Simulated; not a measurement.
The numbers below are computed, except where a source is named.
Ra3+, configuration [Hg] 6p4 7p1 (not the ground configuration). Code: a radial shooting solver on a logarithmic mesh with Libxc functionals. Model: scalar-relativistic Kohn-Sham, exchange-only r2SCAN, spin-polarised, spherical densities, finite nucleus; open shells are filled with parallel spins first (spin-orbit coupling, left out, can overturn this in heavy ions); meta-GGA in the generalised Kohn-Sham scheme; Fermi nuclear charge, rms radius 5.7211 fm.

Local quantities along the radius. ELF = 1/(1 + alpha^2) is the electron localisation function; alpha = (tau - tau_W)/tau_unif compares the Pauli kinetic energy density with that of the uniform gas (summed over spins); s = |grad rho|/(2 (3 pi^2)^(1/3) rho^(4/3)) is the reduced gradient; -r V(r) is the screened charge that the Kohn-Sham potential of spin up presents (atomic units). tau is taken from the large components.

| r (bohr) | ELF | alpha | s | -r V(r) |
|---|---|---|---|---|
| 0.001272 | 0.999 | 0.02394 | 0.8272 | 87.30 |
| 0.001752 | 0.999 | 0.02845 | 0.7325 | 87.01 |
| 0.002393 | 0.999 | 0.03560 | 0.6722 | 86.62 |
| 0.003295 | 0.998 | 0.04829 | 0.6391 | 86.09 |
| 0.004538 | 0.995 | 0.07222 | 0.6336 | 85.36 |
| 0.00625 | 0.985 | 0.1223 | 0.6551 | 84.40 |
| 0.008607 | 0.946 | 0.2396 | 0.6997 | 83.14 |
| 0.01185 | 0.779 | 0.5322 | 0.7400 | 81.47 |
| 0.01632 | 0.446 | 1.115 | 0.6753 | 79.19 |
| 0.02248 | 0.344 | 1.380 | 0.4272 | 76.52 |
| 0.03071 | 0.564 | 0.8789 | 0.2809 | 73.24 |
| 0.04229 | 0.742 | 0.5896 | 0.3540 | 69.08 |
| 0.05824 | 0.595 | 0.8249 | 0.4725 | 63.98 |
| 0.0802 | 0.349 | 1.367 | 0.3365 | 57.93 |
| 0.1104 | 0.602 | 0.8125 | 0.2145 | 51.47 |
| 0.1521 | 0.668 | 0.7042 | 0.4093 | 44.15 |
| 0.2095 | 0.299 | 1.531 | 0.3608 | 36.24 |
| 0.2885 | 0.613 | 0.7937 | 0.1718 | 28.95 |
| 0.3941 | 0.675 | 0.6946 | 0.4303 | 22.09 |
| 0.5427 | 0.319 | 1.460 | 0.5158 | 16.20 |
| 0.7474 | 0.599 | 0.8177 | 0.3482 | 11.96 |
| 1.029 | 0.565 | 0.8773 | 0.6022 | 8.492 |
| 1.417 | 0.381 | 1.275 | 0.6583 | 6.358 |
| 1.952 | 0.664 | 0.7119 | 0.8507 | 5.173 |
| 2.688 | 0.217 | 1.897 | 1.688 | 4.043 |
| 3.702 | 0.091 | 3.162 | 1.023 | 3.838 |
| 5.057 | 0.444 | 1.119 | 1.848 | 3.790 |
| 6.964 | 0.107 | 2.882 | 6.288 | 2.919 |
| 9.591 | 0.001 | 29.35 | 32.26 | 3.057 |

On this mesh the ELF has minima near r = 0.022, 0.080, 0.21, 0.54, 1.4, 3.2 bohr, which separate the shells, and maxima near 0.042 (0.74), 0.13 (0.70), 0.34 (0.72), 0.88 (0.66), 2.0 (0.66), 5.1 (0.44).

Self-consistent cycle (total energy in hartree, residual of the potential): 1: -24932.36548, 2e+01; 2: -24951.91024, 9e+00; 3: -24957.61754, 1e+00; 4: -24957.85787, 5e-01; 5: -24957.87477, 5e-02; 6: -24957.89172, 2e-03; 7: -24957.89190, 1e-03; 8: -24957.89190, 7e-04; 9: -24957.89189, 1e-04; 10: -24957.89189, 6e-06.

Run time: the run behind this took 0.45 s on one thread (processor not recorded).
